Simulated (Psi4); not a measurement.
F₄Ge, triplet, at the geometry of the source list (a higher spin typed on purpose: for a closed-shell molecule this is an excited state). Base run: HF/aug-cc-pVDZ (Psi4).

The Psi4 input:
```
memory 2 GB

molecule mol {
0 3
  F     1.275600   -1.080000   -0.085400
  Ge   -0.001100   -0.000300   -0.000700
  F     0.594700    1.564100   -0.006400
  F    -1.008800   -0.218200   -1.317900
  F    -0.860400   -0.265600    1.410500
}

set basis aug-cc-pvdz
set reference uhf

energy('scf')
print_variables()
```

Variants of this job, named by their change:

```tsv
change	ΔE vs base (mEh)	basis functions	orbitals kept	dipole (D)	SCF cycles
base	0.000	128	128	0.90	30
s_tolerance = 1e-6 (with s_orthogonalization canonical)	0.000	128	128	0.90	30
s_tolerance = 1e-2 (with s_orthogonalization canonical)	5.574	128	124	0.87	30
s_tolerance = 1e-4 (with s_orthogonalization canonical)	0.000	128	128	0.90	30
s_orthogonalization = symmetric	0.000	128	128	0.90	30
s_orthogonalization = partialcholesky	0.000	128	128	0.90	30
puream = off	-5.341	139	139	0.91	30
s_tolerance = 1e-5 (with s_orthogonalization canonical)	0.000	128	128	0.90	30
s_tolerance = 1e-3 (with s_orthogonalization canonical)	0.000	128	128	0.90	30
```

Open shells are given as the SCF converged; they aren't shown to be the lowest states, and a large step between rows can be another state.
